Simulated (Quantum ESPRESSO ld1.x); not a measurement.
Results of a calculation; reference values are marked as such.
Species: Am. Configuration: [Rn] 5f7 7s2 (the NIST ground configuration).

Level of theory: Dirac Kohn-Sham, LDA (Slater exchange, Perdew-Zunger correlation), spin-unpolarised, spherical densities, point nucleus; open shells fill j = l - 1/2 first (ld1.x of Quantum ESPRESSO 7.5).

Energy parts (eV):
total: -830109
kinetic: 1038030
electron-nucleus: -2163092
Hartree: 308378
exchange-correlation: -13425

Orbitals (lengths in bohr, moments of r in powers of bohr; <r^-3> diverges for s and p1/2):
orbital,occ.,eigenvalue (eV),<r^4>,<r>,<1/r>,<r^-3>,small-component weight
1s1/2,2,-125244,1.645e-07,0.01300,130.6,-,1.38e-01
2s1/2,2,-23677.7,0.00002196,0.05374,33.22,-,3.26e-02
2p1/2,2,-22852.7,0.00001245,0.04333,33.09,-,3.28e-02
2p3/2,4,-18358.3,0.00002485,0.05399,23.65,39710,2.73e-02
3s1/2,2,-6036.13,0.0007808,0.1402,12.03,-,1.12e-02
3p1/2,2,-5661.73,0.0006587,0.1314,11.91,-,1.12e-02
3p3/2,4,-4617.42,0.001089,0.1506,9.412,9984,9.59e-03
3d3/2,4,-4032.92,0.0006829,0.1296,9.319,1784,9.49e-03
3d5/2,6,-3824.99,0.0007869,0.1351,8.832,1346,9.10e-03
4s1/2,2,-1564.24,0.01561,0.3038,5.159,-,4.14e-03
4p1/2,2,-1394.26,0.01577,0.3016,5.043,-,4.03e-03
4p3/2,4,-1117.30,0.02482,0.3391,4.180,2681,3.41e-03
4d3/2,4,-849.229,0.02552,0.3343,4.006,452.9,3.20e-03
4d5/2,6,-798.884,0.02885,0.3454,3.834,332.2,3.05e-03
4f5/2,6,-445.649,0.02904,0.3314,3.581,83.71,2.71e-03
4f7/2,8,-432.166,0.03080,0.3368,3.516,78.01,2.65e-03
5s1/2,2,-350.954,0.2695,0.6262,2.316,-,1.38e-03
5p1/2,2,-283.281,0.3193,0.6489,2.202,-,1.28e-03
5p3/2,4,-214.764,0.5100,0.7294,1.875,659.8,1.06e-03
5d3/2,4,-116.212,0.8381,0.8095,1.653,93.31,8.51e-04
5d5/2,6,-106.042,0.9645,0.8379,1.586,67.25,8.01e-04
5f5/2,6,-2.9142,16.41,1.355,1.017,7.544,3.61e-04
5f7/2,1,-1.7770,24.48,1.428,0.9777,6.686,3.38e-04
6s1/2,2,-50.5357,6.750,1.389,0.9643,-,3.30e-04
6p1/2,2,-30.9920,11.37,1.560,0.8489,-,2.60e-04
6p3/2,4,-20.3780,22.31,1.832,0.7054,95.35,1.87e-04
7s1/2,2,-4.0650,540.7,4.037,0.3103,-,3.49e-05

The highest occupied level is 5f7/2 at -1.777 eV. Summed over all electrons, <r^2> = 95.44 bohr^2, which gives a Langevin (diamagnetic) susceptibility term of -75.6 x 10^-6 cm^3/mol. For comparison, the ionisation energy in NIST's Atomic Spectra Database is 5.974 eV (measured). In exact Kohn-Sham theory the highest level is minus the ionisation energy, but local and semilocal functionals leave it too shallow, through self-interaction and a potential that decays too fast; potentials with the right tail come closer.

Beside tabulated values, note that spin-unpolarised runs miss the spin-polarisation part of the exchange energy of open shells.

Run time: the calculation behind this took 0.96 s on one thread (processor not recorded).
